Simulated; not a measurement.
Reaction (ligand exchange at a B–C bond): `BC1O[AsH][SiH2]1` + `C=CS` → `BSC=C` + `C1O[AsH][SiH2]1`

Computed with an electronic-structure code on PBE0-D4/def2-TZVP structures; ΔE is electronic, products minus reactants. CCSD(T)/CBS is the MP2 limit (def2-TZVPP, def2-QZVPP) plus CCSD(T) − MP2 in def2-TZVPP, frozen cores. This one scheme is used for every species. Functionals use def2-TZVPP. B3LYP here is the variant with VWN-RPA as its local correlation; programs differ in this. For As outer-core shells are correlated without core-valence functions, which leaves a few kJ/mol of doubt a bond. Scalar relativity is left out up to krypton. Each species was taken in one conformer, which may not be the lowest.

`BC1O[AsH][SiH2]1`:

Z-matrix (Å, degrees):
```
Si
B 1 2.501
As 1 2.382 2 97.4
C 1 1.985 2 36.9 3 49.9
H 1 1.486 2 82.3 3 -116.4
H 1 1.484 2 124.2 3 135.4
H 2 1.200 1 99.8 3 -165.8
H 2 1.196 1 108.9 3 66.6
O 3 1.827 1 77.0 2 26.1
H 3 1.538 1 89.1 2 -71.1
H 4 1.096 1 104.1 2 119.9
```

`C=CS`:

```xyz
7

C     0.233    0.889    0.677
C    -0.206   -0.187    0.037
S     0.504   -0.788   -1.447
H     1.073    1.474    0.320
H    -0.250    1.213    1.590
H    -1.048   -0.755    0.414
H    -0.306   -1.845   -1.591
```

`BSC=C`:

```xyz
9

B     0.955   -0.576    1.789
S     0.081   -1.126    0.369
C    -0.266    0.336   -0.539
C    -0.929    0.318   -1.686
H     1.184    0.583    1.953
H     1.293   -1.423    2.555
H     0.102    1.255   -0.095
H    -1.294   -0.605   -2.124
H    -1.127    1.238   -2.221
```

`C1O[AsH][SiH2]1`:

Z-matrix (Å, degrees):
```
C
Si 1 1.905
O 1 1.435 2 99.3
H 1 1.099 2 111.3 3 -116.4
H 1 1.094 2 117.9 3 118.0
As 2 2.378 1 74.9 3 16.9
H 2 1.487 1 114.4 3 -92.7
H 2 1.488 1 118.8 3 135.9
H 6 1.542 2 89.7 1 83.6
```

| level | ΔE (kJ/mol) | difference from CCSD(T)/CBS |
| --- | --- | --- |
| r2SCAN-D4 | -81.3 | 4.5 |
| PBE0-D4 | -80.3 | 5.5 |
| B3LYP-D4 | -84.0 | 1.8 |
| ωB97X-V | -85.1 | 0.7 |
| B2PLYP | -88.9 | -3.1 |
| PBE0 | -82.5 | 3.3 |
| B3LYP | -88.0 | -2.2 |
| HF/def2-TZVPP | -98.5 | -12.7 |
| SCS-MP2/def2-TZVPP | -89.7 | -3.9 |
| MP2/def2-QZVPP | -87.4 | -1.6 |
| CCSD(T)/CBS | -85.8 | 0 |

Largest T1 diagnostic among the species: 0.014.

The D4 term adds +4.0 kJ/mol with B3LYP and +2.2 kJ/mol with PBE0; it sums over pairs of atoms, weighted by their polarisabilities, and B3LYP, whose exchange is more repulsive, gets the larger term. In def2-TZVPP, CCSD(T) changes the Hartree–Fock value by +12.8 kJ/mol (the triples alone add +1.2 kJ/mol) and MP2 changes it by +11.0 kJ/mol.

CCSD(T)/CBS has its own doubt, a few kJ/mol and more with outer-core shells, so smaller differences from it don't rank the levels.

Wall times of runs on species here (7 to 11 atoms): PBE0-D4/def2-TZVPP single point (4 runs), 0.75 to 2.8 s each on 2 to 4 threads; B3LYP-D4/def2-TZVPP single point (4 runs), 0.9 to 4.3 s each on 2 to 4 threads; wB97X-V/def2-TZVPP single point (4 runs), 1.9 to 7.5 s each on 2 to 4 threads; PBE0-D4/def2-TZVP relaxation (4 runs), 4.5 to 31 s each on 2 to 4 threads; PBE0-D4/def2-TZVP vibrational analysis (2 runs), 20 s to 1.8 min each on 2 to 4 threads; CCSD(T)/def2-QZVPP single point, 5.6 min on 4 threads. They ran on various AMD EPYC, Arm Neoverse and Intel Xeon processors. The hosts were shared, so the times are rough. The program was a development build.
